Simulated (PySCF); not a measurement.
## Deprotonation sites of 1,3-difluorobenzene

Molecule: 1,3-difluorobenzene, `Fc1cccc(F)c1` (C6H4F2). Numbering: `[F:1][c:2]1[cH:3][cH:4][cH:5][c:6]([F:7])[cH:8]1` These are map numbers, not IUPAC locants.

Energies: ωB97X-D3(BJ)/ma-def2-TZVP (PySCF, density fitting, integration grid level 2) on PBE0-D3(BJ)/ma-def2-SVP structures. Thermal corrections: PBE0-D3(BJ)/ma-def2-SVP frequencies, unscaled, ideal gas at 298.15 K and 1 bar, quasi-RRHO entropy.

| site | product | ΔH(acid) / kJ/mol | ΔG(acid) / kJ/mol | gas share |
| --- | --- | --- | --- | --- |
| C8 (aromatic carbon) | `Fc1[c-]c(F)ccc1` | 1586 | 1553 | > 99.9 % |
| C3 (aromatic carbon) | `Fc1[c-]ccc(F)c1` | 1621 | 1587 | < 0.1 % |
| C4 (aromatic carbon) | `Fc1c[c-]cc(F)c1` | 1636 | 1603 | < 0.1 % |

ΔH and ΔG refer to AH → A⁻ + H⁺ in the gas phase. Shares are Boltzmann weights among the listed products; an error of 10 kJ/mol changes a ratio about 56-fold. Sites whose products fell apart, merged with another or lost in a GFN2-xTB screen aren't listed.

Among these, C8 (aromatic carbon) wins by 34 kJ/mol in gas-phase free energy over C3.

Measured values (NIST Chemistry WebBook, evaluated or the median of agreeing entries): deprotonation enthalpy (ΔH) 1570 kJ/mol (computed 1586, difference 15); gas-phase acidity (ΔG) 1538 kJ/mol (computed 1553, difference 15). These are compared with the most favourable site that keeps the skeleton.

Structures, frequencies and single points took 29 min of wall time on 1 thread of AMD EPYC 7R43 64-Core (shared host), launched as `OMP_NUM_THREADS=1 python redox_run.py task.json out`.

Differences come from unrounded values, so a last digit can differ from that of the printed terms.
